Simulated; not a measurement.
Charge is removed step by step from the 6d up level of Th2+, starting from [Rn] 5f1 6d(up 1, down 0). Calculated with a radial shooting solver on a logarithmic mesh with Libxc functionals: scalar-relativistic Kohn-Sham, BLYP, spin-polarised, spherical densities, point nucleus; open shells are filled with parallel spins first (spin-orbit coupling, left out, can overturn this in heavy ions).

[
 {"removed (e)": "0", "E - E(0) (eV)": "0.000", "eigenvalue (eV)": "-13.991", "E minus straight line (eV)": "0.000"},
 {"removed (e)": "0.25", "E - E(0) (eV)": "3.725", "eigenvalue (eV)": "-15.823", "E minus straight line (eV)": "-0.707"},
 {"removed (e)": "0.5", "E - E(0) (eV)": "7.914", "eigenvalue (eV)": "-17.704", "E minus straight line (eV)": "-0.951"},
 {"removed (e)": "0.75", "E - E(0) (eV)": "12.579", "eigenvalue (eV)": "-19.628", "E minus straight line (eV)": "-0.718"},
 {"removed (e)": "1", "E - E(0) (eV)": "17.729", "eigenvalue (eV)": "-21.592", "E minus straight line (eV)": "0.000"}
]

Removing the whole electron costs 17.729 eV by Delta-SCF, against 13.991 eV from minus the eigenvalue at the starting occupation. Slater's transition state (half an electron removed) gives 17.704 eV. Integrating minus the eigenvalue over the occupation (Janak's theorem) gives 17.733 eV. In this scalar-relativistic scheme the density is built from large components alone, so the theorem holds only approximately. The mean slope of the eigenvalue, de/dn, is 7.60 eV per electron. Ionisation energy of Th2+ in the NIST Atomic Spectra Database: 18.32 eV (semi-empirical).

Timing: 5 timed runs behind this needed 0.39 to 0.42 s of wall time each (median 0.4 s), on one thread (processor not recorded).
